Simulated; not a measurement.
Saddle point of CH₇FOSi, closed shell (CH₅FOSi ([CH3][O][SiH2][F]) + H₂ → CH₆OSi ([CH3][O][SiH3]) + HF; bonds formed: Si1–H8, F2–H7; bonds broken: Si1–F2, H7–H8), PBE0-D4/def2-TZVP structure:

```xyz
11
angstrom
Si -0.6304 0.8891 0.1370
F 1.3396 0.7898 0.3924
O -0.6454 -0.6059 -0.4967
C 0.2054 -1.6895 -0.1860
H -1.8379 1.4363 -0.5332
H -0.7722 1.0737 1.5951
H 0.9214 1.7821 -0.1148
H 0.1548 2.2744 -0.4641
H -0.1434 -2.5544 -0.7521
H 0.1698 -1.9282 0.8813
H 1.2382 -1.4673 -0.4589
```

Energies are electronic, without zero-point energy. Barriers and step energies count from the start structure reached by relaxing down the imaginary mode; all methods use the PBE0-D4 structures, on which another method's saddle can fall below an end. Basis: def2-TZVPP, with def2-QZVPP for the basis limit; cores frozen in the correlated methods. B3LYP uses VWN-RPA correlation. Extrapolation: Hartree–Fock as exp(−7.88 √X), correlation as X^−2.97.

| method | barrier (kJ/mol) | step energy (kJ/mol) |
| --- | --- | --- |
| SPW92 | 176.7 | 110.0 |
| PBE-D4 | 212.7 | 116.2 |
| BLYP-D4 | 235.8 | 126.2 |
| r2SCAN-D4 | 231.9 | 130.5 |
| B97M-V | 245.2 | 128.6 |
| PBE0-D4 | 232.1 | 117.8 |
| B3LYP-D4 | ? | 126.8 |
| r2SCAN0-D4 | 244.5 | 128.6 |
| BHLYP-D4 | 269.9 | 130.1 |
| CAM-B3LYP-D4 | 249.5 | 128.9 |
| wB97X-V | ? | 127.1 |
| wB97M-V | 245.3 | 128.6 |
| B2PLYP | 255.2 | 129.6 |
| PBE-QIDH | 249.1 | 124.4 |
| RPA on PBE | 256.5 | 126.6 |
| HF | 324.0 | 135.9 |
| MP2 | ? | 130.9 |
| CCSD | 268.1 | 126.6 |
| CCSD(T) | 258.1 | 126.5 |

**Question.** Fill in the withheld barriers. (An estimate is asked for; the value comes from the calculation.)

**Answer.** Computed: B3LYP-D4 248.3; wB97X-V 248.2; MP2 256.5 kJ/mol. Each is the energy of the saddle less that of the start structure, by the same method.

For comparison, the barrier by CCSD(T) at an estimated basis limit (MP2 extrapolated from triple and quadruple zeta, plus CCSD(T) − MP2 in triple zeta) is 257.3 kJ/mol.

No T1 diagnostic of these runs exceeds 0.013.

Labels in which every atom is bracketed show which atoms are joined, not bond orders.

For scale, one of the runs: CCSD(T)/def2-TZVPP, 233 basis functions, launched by `dft run in.yaml --threads 4 --pin off --events-out ev --progress --plain --max-ram 9574MiB`. Hardware: 4 CPU threads of an Arm Neoverse V1, shared host. Wall time 92 s; peak host memory 4.2 GiB.
